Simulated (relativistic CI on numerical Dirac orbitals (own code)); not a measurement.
## Slater and spin-orbit integrals, Np⁸¹⁺

Method of calculation: Dirac-Coulomb-Breit CI, separate exchange-only KLI orbitals for each configuration, model QED (radiative potential, 1s self-energy scaled to tabulated hydrogen-like ionisation energies), unscaled Slater integrals (own radial code, finite nucleus).

Slater integrals F^k, G^k are unscaled and averaged over j, outside the closed core [Ne]; ζ comes from projecting the Hamiltonian with its Breit term on Σ l·s of the shell.

- 3s 3p: G^1(3s,3p) = 917820, ζ(3p) = 6.066e+06 cm⁻¹; <r>(3s) = 0.1343, <r^2>(3s) = 0.02075, <r>(3p) = 0.1346, <r^2>(3p) = 0.02114 (bohr units).
- 3p2: F^2(3p,3p) = 711130, ζ(3p) = 6.0666e+06 cm⁻¹; <r>(3p) = 0.1347, <r^2>(3p) = 0.02116 (bohr units).
- 3s 3d: G^2(3s,3d) = 599930, ζ(3d) = 768260 cm⁻¹; <r>(3s) = 0.1343, <r^2>(3s) = 0.02076, <r>(3d) = 0.1209, <r^2>(3d) = 0.01684 (bohr units).

Averages of the first 10 configurations, taken without configuration mixing, which lowers the lowest level and can move excited configurations by several eV; other configurations of the list can lie among them:

```
Configuration  Parity  States  Average energy above the lowest level (eV)
          3s2    even       1                                         4.4
        3s 3p     odd      12                                       977.2
          3p2    even      15                                      1981.9
        3s 3d    even      20                                      1768.7
          3d2    even      45                                      3549.4
        3p 3d     odd      60                                      2759.6
        3p 4s     odd      12                                      6682.7
        3d 4s    even      20                                      7458.0
        3s 4s    even       4                                      5687.1
        3s 4p     odd      12                                      6095.4
```

Cost: the run behind this took 1 s (wall time) on one thread (processor not recorded).
